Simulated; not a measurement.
Fr54+, configuration [Ar] 3d10 4s2 4p2 5p1 (not the ground configuration). Calculated with a radial shooting solver on a logarithmic mesh with Libxc functionals: scalar-relativistic Kohn-Sham, LDA (Slater exchange, Perdew-Wang correlation), spin-polarised, spherical densities, point nucleus; open shells are filled with parallel spins first (spin-orbit coupling, left out, can overturn this in heavy ions).

Unscreened Slater integrals over Kohn-Sham orbitals (eV). They are taken over the spin-up orbitals.

| integral | value |
|---|---|
| F0(5p,5p) | 44.706 |
| F2(5p,5p) | 23.359 |
| F0(5p,4p) | 53.159 |
| F2(5p,4p) | 20.052 |
| G0(5p,4p) | 4.4470 |
| G2(5p,4p) | 5.7093 |
| F0(5p,4s) | 53.567 |
| G1(5p,4s) | 5.6503 |
| F0(5p,3d) | 61.114 |
| F2(5p,3d) | 12.051 |
| G1(5p,3d) | 3.2246 |
| G3(5p,3d) | 3.5319 |
| F0(4p,4p) | 75.213 |
| F2(4p,4p) | 38.900 |
| F0(4p,4s) | 76.472 |
| G1(4p,4s) | 51.247 |
| F0(4p,3d) | 95.024 |
| F2(4p,3d) | 28.077 |
| G1(4p,3d) | 9.0905 |
| G3(4p,3d) | 9.2677 |
| F0(4s,4s) | 77.869 |
| F0(4s,3d) | 97.281 |
| G2(4s,3d) | 9.5677 |
| F0(3d,3d) | 170.49 |
| F2(3d,3d) | 87.464 |
| F4(3d,3d) | 56.415 |

Derived for the open shells (J is the average intra-shell exchange parameter used in DFT+U). 4p: J = F2/5 = 7.780 eV. 5p: J = F2/5 = 4.672 eV.

Time and hardware: the run behind this took 0.14 s of wall time on one thread (processor not recorded).
